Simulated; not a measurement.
CHF3O3S, charge +2, singlet, geometry from GFN2-xTB of the parent state (a state made from the parent by changing its charge); CAM-B3LYP/pcseg-1.

The input:
Input:
```yaml
crystal:
  periodic: [false, false, false]
  atoms:
    - {symbol: O, position_ang: [1.41469782, -0.49779905, -1.06169565]}
    - {symbol: S, position_ang: [0.80886675, 0.30104012, 0.16311669]}
    - {symbol: O, position_ang: [1.27034678, -0.28302073, 1.37173556]}
    - {symbol: O, position_ang: [0.90598970, 1.68891681, -0.07270317]}
    - {symbol: C, position_ang: [-0.97345522, -0.20872619, -0.06496558]}
    - {symbol: F, position_ang: [-1.73274043, 0.25154402, 0.91428660]}
    - {symbol: F, position_ang: [-1.43423367, 0.23041401, -1.22337302]}
    - {symbol: F, position_ang: [-1.01685156, -1.53813106, -0.06070275]}
    - {symbol: H, position_ang: [1.82502020, -1.32350365, -0.79066498]}
basis:
  gaussian:
    orbitals: pcseg-1.json
hamiltonian:
  xc: cam_b3lyp
total_charge: 2
```
The basis file holds pcseg-1 in the JSON format of the Basis Set Exchange.

Q: Predict the main parts of the log of this run.

A: 
```
Functional definition: CAM-B3LYP
1136 factors; integrals over basis functions are off by at most 9.6e-4 eV
292 factors; integrals over basis functions are off by at most 9.3e-6 eV
mean field evaluation 1: about -26119.8339 eV, gradient 1.0e2 eV
mean field evaluation 2: about -26092.9480 eV, gradient 1.7e2 eV
mean field evaluation 4: about -26137.1999 eV, gradient 4.4e0 eV
mean field evaluation 8: about -26137.6097 eV, gradient 1.2e0 eV
mean field evaluation 16: about -26137.6427 eV, gradient 1.3e-1 eV
mean field evaluation 32: about -26137.6436 eV, gradient 5.2e-4 eV
mean field -26137.64362007 eV, -960.5406863062 hartree, gradient 4.4e-5 eV, S^2 0.000000; 2 other end points of the search recorded, 0 dependent functions left out
reference -26137.64370993 eV, -960.5406896087 hartree; 36, 36 occupied and 85, 85 virtual orbitals, 1136 factors
Total energy: -26137.64370993 eV, -960.5406896087 hartree
```
